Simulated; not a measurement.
All-electron atom: Sm V in [Xe] 4f3.75 5d0.25 (fractional occupations, a model configuration). Calculated with a radial shooting solver on a logarithmic mesh with Libxc functionals: non-relativistic Kohn-Sham, PBEsol, spin-unpolarised, spherical densities, point nucleus; relativity is left out, which matters for an element this heavy.

Local quantities along the radius. ELF = 1/(1 + alpha^2) is the electron localisation function; alpha = (tau - tau_W)/tau_unif compares the Pauli kinetic energy density with that of the uniform gas; r v_xc is r times the local exchange-correlation potential (hartree bohr); -r V(r) is the screened charge that the Kohn-Sham potential presents (atomic units).

| r (bohr) | ELF | alpha | r v_xc | -r V(r) |
|---|---|---|---|---|
| 0.0008095 | 1.000 | 0.02083 | -0.06261 | 61.75 |
| 0.00108 | 1.000 | 0.02179 | -0.07634 | 61.66 |
| 0.001429 | 0.999 | 0.02309 | -0.09361 | 61.55 |
| 0.001905 | 0.999 | 0.02500 | -0.1164 | 61.39 |
| 0.002521 | 0.999 | 0.02771 | -0.1445 | 61.19 |
| 0.003362 | 0.999 | 0.03190 | -0.1805 | 60.91 |
| 0.004485 | 0.999 | 0.03852 | -0.2245 | 60.54 |
| 0.005934 | 0.998 | 0.04916 | -0.2750 | 60.06 |
| 0.007914 | 0.995 | 0.06860 | -0.3335 | 59.42 |
| 0.01047 | 0.989 | 0.1052 | -0.3936 | 58.62 |
| 0.01397 | 0.967 | 0.1860 | -0.4522 | 57.56 |
| 0.01848 | 0.880 | 0.3701 | -0.4982 | 56.26 |
| 0.02465 | 0.610 | 0.8000 | -0.5288 | 54.58 |
| 0.03287 | 0.345 | 1.379 | -0.5552 | 52.51 |
| 0.04349 | 0.382 | 1.272 | -0.6315 | 50.09 |
| 0.05801 | 0.633 | 0.7614 | -0.7720 | 47.16 |
| 0.07676 | 0.728 | 0.6111 | -0.8800 | 43.80 |
| 0.1024 | 0.536 | 0.9304 | -0.9120 | 39.86 |
| 0.1365 | 0.354 | 1.350 | -0.9409 | 35.51 |
| 0.1807 | 0.593 | 0.8279 | -1.111 | 31.08 |
| 0.241 | 0.738 | 0.5962 | -1.207 | 26.44 |
| 0.3188 | 0.377 | 1.287 | -1.074 | 21.98 |
| 0.4252 | 0.309 | 1.494 | -1.100 | 17.65 |
| 0.5672 | 0.735 | 0.6008 | -1.321 | 13.70 |
| 0.7504 | 0.608 | 0.8037 | -1.264 | 10.46 |
| 1.001 | 0.263 | 1.675 | -1.057 | 7.970 |
| 1.324 | 0.550 | 0.9047 | -1.094 | 6.433 |
| 1.766 | 0.762 | 0.5591 | -1.030 | 5.425 |
| 2.337 | 0.488 | 1.024 | -0.7045 | 4.773 |
| 3.117 | 0.043 | 4.719 | -0.4532 | 4.459 |
| 4.157 | 0.000 | 48.75 | -0.2385 | 4.239 |
| 5.501 | 0.000 | 656.0 | -0.07611 | 4.076 |

On this mesh the ELF has minima near r = 0.038, 0.14, 0.37, 1.0 bohr, which separate the shells, and maxima near 0.077 (0.73), 0.24 (0.74), 0.57 (0.73), 1.8 (0.76).

Time and hardware: the run behind this needed 0.16 s on one thread (processor not recorded).
